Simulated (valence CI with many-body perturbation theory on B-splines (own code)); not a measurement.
Rf90+: magnetic and hyperfine properties of the levels

Calculated by relativistic CI+MBPT: four valence electrons over a frozen Dirac-Fock core [Ne], a basis of 11 s, 11 p, 9 d, 7 f, 5 g, 2 h, 1 i functions for each j, with the one-electron correlation potential Σ1 (screened to all orders), the two-electron term Σ2, the three-electron term Σ3, Breit, model QED; selected single and double excitations, second order for the rest (own B-spline code, finite nucleus).

The last digits are not significant, and no measured levels were compared; by estimate large intervals hold to a few tenths of a per cent, small ones and those within an open d or f shell to about a per cent.

A/g_I is the dipole constant over the nuclear g factor μ/I (μ in nuclear magnetons, uniformly magnetised nucleus), B/Q the quadrupole constant per barn. Both hold the static response of the core; the bare values leave it out. Large factors of s and p1/2 electrons are usually good to 5 to 10 %; those of open d and f shells near neutrality can be off by tens of per cent, and small factors of p3/2, d and f electrons come from cancelling terms and can be off by a factor of two or in sign, in half-filled shells by more. B is blank for J = 1/2, where it vanishes, and for nearly pure S terms. Energies count from the lowest level. Levels with J = 0 are left out.

Levels are named by their leading jj configuration (3d3/2^4 stands for four electrons in 3d with j = 3/2), which in mixed levels can hold well under half, so a name can repeat and another be missing. Letters in brackets count levels of one name in rising energy.

```tsv
Level	E (Ry)	g	A/g_I (MHz)	A/g_I bare	B/Q (MHz/b)	B/Q bare
(3s^2 3p1/2 3p3/2) J=1	144.54	1.475	-2970000	-2930000	812000	804000
(3s^2 3p1/2 3p3/2) J=2	145.46	1.137	4420000	4360000	1580000	1560000
(3s 3p1/2^2 3p3/2) J=2	166.76	1.459	1.01e+07	9920000	1550000	1530000
(3s 3p1/2^2 3p3/2) J=1	169.12	1.022	-7160000	-7020000	653000	648000
(3s^2 3p1/2 3d3/2) J=2	169.49	0.753	4340000	4300000	362000	367000
(3s^2 3p1/2 3d3/2) J=1	175.69	0.912	-5130000	-5030000	366000	366000
(3s 3p1/2^2 3d3/2) J=1	192.29	0.460	-9290000	-9110000	148000	151000
(3s 3p1/2^2 3d3/2) J=2	193.21	1.081	1.00e+07	9890000	292000	298000
(3s^2 3p1/2 3d5/2) J=2	200.39	1.265	-2340000	-2290000	239000	241000
(3s^2 3p1/2 3d5/2) J=3	200.70	1.083	2700000	2670000	270000	272000
(3s 3p1/2^2 3d5/2) J=3	222.68	1.311	6640000	6540000	262000	264000
(3s 3p1/2^2 3d5/2) J=2	224.40	1.031	-6340000	-6210000	215000	217000
(3s^2 3p3/2^2) J=2	291.06	1.302	739000	733000	45800	45300
(3s 3p1/2 3p3/2^2) J=2 [a]	309.87	1.494	5260000	5170000	122000	121000
(3s 3p1/2 3p3/2^2) J=3	312.15	1.290	9140000	8990000	84700	84200
(3s 3p1/2 3p3/2^2) J=2 [b]	314.28	1.104	1720000	1700000	-6410	-6010
(3s 3p1/2 3p3/2^2) J=1 [a]	314.69	1.218	4570000	4500000	-996000	-988000
(3s 3p1/2 3p3/2^2) J=1 [b]	316.55	1.305	9460000	9310000	946000	937000
(3s^2 3p3/2 3d3/2) J=3	318.48	1.054	975000	973000	1830000	1820000
(3s^2 3p3/2 3d3/2) J=1	319.96	1.130	1180000	1180000	-852000	-846000
(3s^2 3p3/2 3d3/2) J=2	320.21	1.039	-534000	-509000	-77500	-76700
(3s 3p1/2 3p3/2 3d3/2) J=2 [a]	333.62	1.070	2040000	2020000	-104000	-103000
(3s 3p1/2 3p3/2 3d3/2) J=1 [a]	334.37	1.076	3100000	3060000	-731000	-728000
(3s 3p1/2 3p3/2 3d3/2) J=3 [a]	335.04	1.093	5780000	5690000	695000	692000
(3s 3p1/2 3p3/2 3d3/2) J=4	337.04	1.113	7220000	7120000	1790000	1780000
(3s 3p1/2 3p3/2 3d3/2) J=2 [b]	337.23	1.250	5480000	5400000	-81200	-82800
(3s 3p1/2 3p3/2 3d3/2) J=2 [c]	338.38	0.899	4960000	4890000	-558000	-550000
(3s 3p1/2 3p3/2 3d3/2) J=3 [b]	339.61	1.101	4530000	4470000	1190000	1180000
(3s 3p1/2 3p3/2 3d3/2) J=1 [b]	340.23	1.321	1.45e+07	1.43e+07	527000	524000
(3s 3p1/2 3p3/2 3d3/2) J=3 [c]	340.45	1.045	2460000	2430000	1480000	1470000
(3s 3p1/2 3p3/2 3d3/2) J=1 [c]	340.59	1.050	1.36e+07	1.34e+07	360000	359000
(3s 3p1/2 3p3/2 3d3/2) J=2 [d]	341.18	1.224	1400000	1390000	896000	886000
(3s 3p1/2 3p3/2 3d3/2) J=2 [e]	343.46	0.979	-786000	-758000	107000	110000
(3s 3p1/2 3p3/2 3d3/2) J=1 [d]	344.04	0.993	-2350000	-2290000	-619000	-616000
```

The calculation behind this took 3 min of wall time on one thread of Arm Neoverse V2. The host was shared with other jobs, which can slow a run.
